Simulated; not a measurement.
Bk VIII, configuration [Rn] 5f4. All-electron calculation, non-relativistic Kohn-Sham, PBE, spin-polarised, spherical densities, point nucleus; open shells are filled with parallel spins first (spin-orbit coupling, left out, can overturn this in heavy ions); relativity is left out, which matters for an element this heavy. Program: a radial shooting solver on a logarithmic mesh with Libxc functionals.

X-ray form factor f0, the Fourier transform of the density (f0(0) = 90):

sin(theta)/lambda (1/angstrom)  f0 (electrons)
0.05                                    89.279
0.1                                     87.216
0.15                                    84.082
0.2                                     80.244
0.25                                    76.076
0.3                                     71.891
0.4                                     64.204
0.5                                     57.761
0.6                                     52.345
0.8                                     43.558
1                                       36.877
1.25                                    30.616
1.5                                     25.583
2                                       18.101

Run time: the run behind this took 0.26 s of wall time on one thread (processor not recorded).
